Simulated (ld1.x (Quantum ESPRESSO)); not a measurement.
**Cm (Z = 96): what ld1.x (Quantum ESPRESSO) 7.5 does with a changed input**

Command:

```bash
ld1.x < Cm.in > Cm.out
```

Input:

```
&input
   title='Cm', zed=96., rel=1, dft='PBE', iswitch=3, latt=1,
   config='[Rn] 5f7 6d1 7s1.75 7p0.25',
   nld=4, rlderiv=3.60, eminld=-4.0, emaxld=5.0, deld=0.02
 /
 &inputp
   pseudotype=2, tm=.true., lloc=0,
   nlcc=.true., rcore=1.00,
   file_pseudopw='Cm.UPF', file_wfcaegen='ae.wfc', file_wfcncgen='nc.wfc', file_beta='beta', file_chi='chi'
 /
4
6P  2  1   6.00   0.00  1.75  1.75  0.0
6D  3  2   1.00   0.00  3.30  3.30  0.0
5F  4  3   7.00   0.00  1.55  1.55  0.0
7S  1  0   1.75   0.00  3.15  3.15  0.0
 &test
   configts(1)='5f7 6p6 6d1 7s1.75 7p0.25'
 /
```

Output (end):

```
     s(3P/3P) =  1.000000  <r> =   0.1439  <r2> =    0.0240  r(max) =   0.1318
     s(4S/4S) =  1.000000  <r> =   0.2986  <r2> =    0.1006  r(max) =   0.2860
     s(4P/4P) =  1.000000  <r> =   0.3237  <r2> =    0.1189  r(max) =   0.3082
     s(3D/3D) =  1.000000  <r> =   0.1312  <r2> =    0.0201  r(max) =   0.1079
     s(5S/5S) =  1.000000  <r> =   0.6128  <r2> =    0.4196  r(max) =   0.5831
     s(5P/5P) =  1.000000  <r> =   0.6923  <r2> =    0.5377  r(max) =   0.6526
     s(4D/4D) =  1.000000  <r> =   0.3351  <r2> =    0.1291  r(max) =   0.3082
     s(6S/6S) =  1.000000  <r> =   1.3430  <r2> =    2.0149  r(max) =   1.2345
     s(5D/5D) =  1.000000  <r> =   0.8044  <r2> =    0.7344  r(max) =   0.7303
     s(4F/4F) =  1.000000  <r> =   0.3275  <r2> =    0.1250  r(max) =   0.2653
     s(6P/6P) =  1.000000  <r> =   1.6785  <r2> =    3.1749  r(max) =   1.4891
     s(5F/5F) =  1.000000  <r> =   1.2271  <r2> =    1.8610  r(max) =   0.9145
     s(6D/6D) =  1.000000  <r> =   3.4230  <r2> =   14.9841  r(max) =   2.2214
     s(7S/7S) =  1.000000  <r> =   3.9981  <r2> =   18.3845  r(max) =   3.2322
     s(7P/7P) =  1.000000  <r> =   6.7458  <r2> =   52.3022  r(max) =   5.6022

     ------------------------ End of All-electron run ------------------------

     --------------------- Generating NC pseudopotential ---------------------

      Generating local pot.: lloc=0, matching radius rcloc =   3.1500

      Computing core charge for nlcc:

       r > 1.01 : true rho core
       r < 1.01 : rho core = a sin(br)/r    a=  28.75  b=   2.58

      Integrated core pseudo-charge :  16.43

      Wfc   6P  rcut= 1.752  Using Troullier-Martins method

      Wfc   6D  rcut= 3.273  Using Troullier-Martins method

      Wfc   5F  rcut= 1.546  Using Troullier-Martins method

     ------------------- End of pseudopotential generation -------------------

     Computing logarithmic derivative in   3.59456

 %%%%%%%%%%%%%%%%%%%%%%%%%%%%%%%%%%%%%%%%%%%%%%%%%%%%%%%%%%%%%%%%%%%%%%%%%%%%%%
     Error in routine run_pseudo (1):
     Errors in PS-KS equation
 %%%%%%%%%%%%%%%%%%%%%%%%%%%%%%%%%%%%%%%%%%%%%%%%%%%%%%%%%%%%%%%%%%%%%%%%%%%%%%

     stopping ...
```

Question: This input was made by a single change from one that runs to its end. What was changed?

Answer: The change: Latter correction switched on. The program stops in the test that follows the generation: "run_pseudo: Errors in PS-KS equation".

Of two timed runs behind this (1 unconverged or failed), the shorter lasted 0.66 s of wall time and the longer 2.6 s, on one thread (processor not recorded).
